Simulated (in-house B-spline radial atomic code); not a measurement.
Settings and results of a run for Zr7+. Level of theory: scalar-relativistic (X2C) PBEsol, spin-polarised, spherical fractional occupations, Fermi nucleus of rms radius 4.2694 fm; calculated with a B-spline radial code for spherical atoms.

Command:
```bash
python run_scf.py task.json out
```
Settings (nuclear radius in fm, mass in u):
```
Z                40
configuration    [Ar] 3d10 4s2 4p3
hamiltonian      x2c
method           pbesol
spin_polarised   True
nucleus          fermi
rms_radius       4.2694
atomic_mass      89.9047
speed_of_light   137.035999084
```

Output (hartree, bohr):
```
 radial grid: 66 intervals, B-splines of order 8, outer radius 13.5065 bohr

 iter        energy (Eh)    residual
    1       -3574.287254    6.54e-01
    2       -3579.262375    5.11e-01
    3       -3582.159585    9.65e-02
    4       -3582.276194    1.84e-02
    5       -3582.279160    1.08e-02
    6       -3582.280639    5.52e-04
    7       -3582.280642    2.94e-05
    8       -3582.280642    1.38e-06
    9       -3582.280642    6.04e-08

 total energy                     -3582.28064
 kinetic                            3702.0535
 electron-nucleus                  -8520.1797
 Hartree                            1345.1591
 exchange-correlation               -109.3136

 orbital      occ     eigenvalue          <r>       <r^2>       <1/r>       r_max
 1s up      1.000      -657.7139      0.03661  0.00181852     42.4749     0.02359
 1s down    1.000      -657.6937    0.0366093  0.00181846     42.4757     0.02359
 2s up      1.000       -94.5535     0.162292   0.0311126      9.4677       0.137
 2s down    1.000       -94.5411     0.162287   0.0311096     9.46758       0.137
 2p up      3.000       -84.7959      0.14154   0.0245043     9.03614      0.1093
 2p down    3.000       -84.7766     0.141544   0.0245051     9.03561      0.1093
 3s up      1.000       -18.7165     0.457789    0.240398     3.18816      0.4081
 3s down    1.000       -18.6925     0.457491     0.23997     3.18881      0.4083
 3p up      3.000       -15.5319      0.46096     0.24765     2.99641      0.4019
 3p down    3.000       -15.5047     0.460443    0.246921     2.99814       0.402
 3d up      5.000       -10.2947     0.449836    0.244272     2.75213      0.3462
 3d down    5.000       -10.2647     0.448445    0.242351     2.75704      0.3462
 4s up      1.000        -5.5367      1.12901     1.43144     1.21378       1.043
 4s down    1.000        -5.3513      1.12839     1.43309     1.21878       1.037
 4p up      3.000        -4.6312      1.21469     1.66517      1.1068       1.115
```


One-electron X2C: radii and densities carry no picture-change correction, so inner-shell <1/r> comes out high (for 1s by about 2 % at Z = 33, 5 % at 54, 10 % at 75, 30 % at 118) and <r> low.

Timing: a run of the calculation behind this needed 0.14 s (wall time) on one thread (processor not recorded).
